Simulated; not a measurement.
Reaction (hydrogenolysis of a Ge–C bond): `B[CH2][GeH2][SiH3]` + H₂ → `[SiH3][GeH3]` + `BC`

Calculated with an electronic-structure code (gas phase, PBE0-D4/def2-TZVP geometries, no zero-point term in ΔE). CBS: MP2 limit from def2 TZ/QZ plus the TZ coupled-cluster correction, frozen cores. This one scheme is used for every species. Functionals use def2-TZVPP. For Ge outer-core shells are correlated without core-valence functions, which leaves a few kJ/mol of doubt a bond. Scalar relativity is left out up to krypton. One conformer a species, not always the lowest.

```csv
level,ΔE (kJ/mol)
PBE-D4,-9.6
ωB97X-V,-23.0
HF/def2-TZVPP,-59.9
MP2/def2-TZVPP,-3.8
SCS-MP2/def2-TZVPP,-14.8
MP2/def2-QZVPP,-3.4
HF/CBS(def2),-61.0
MP2/CBS(def2),-2.5
```

(1) What does CCSD(T)/CBS give? (An estimate is asked.)

Largest T1 diagnostic among the species: 0.012.

Answers

(1) Computed: -12.0 kJ/mol. The listed levels differ from it by 2.4, -11.0, -47.9, 8.2, -2.8, 8.6, -49.0, 9.5 kJ/mol.

The D4 term adds +15.8 kJ/mol with B3LYP and +8.7 kJ/mol with PBE0; it sums over pairs of atoms, weighted by their polarisabilities, and B3LYP, whose exchange is more repulsive, gets the larger term. From PBE to PBE0 (25 % exact exchange), in def2-TZVPP and without D4, ΔE moves by −4.7 kJ/mol.

B3LYP here is the variant with VWN-RPA as its local correlation; programs differ in this.

CCSD(T)/CBS has its own doubt, a few kJ/mol and more with outer-core shells, so smaller differences from it don't rank the levels.

Wall-clock times of runs on species here (2 to 13 atoms): PBE0-D4/def2-TZVPP single point (4 runs), 0.05 to 4.7 s each on 2 to 4 threads; wB97X-V/def2-TZVPP single point (4 runs), 0.15 to 12 s each on 2 to 4 threads; CCSD(T)/def2-TZVPP single point (4 runs), 0.1 s to 4.8 min each on 2 to 4 threads; PBE0-D4/def2-TZVP vibrational analysis (3 runs), 0.15 to 38 s each on 2 threads. The processor was Arm Neoverse V1 (where recorded). Some hosts were shared, and the program was a development build.
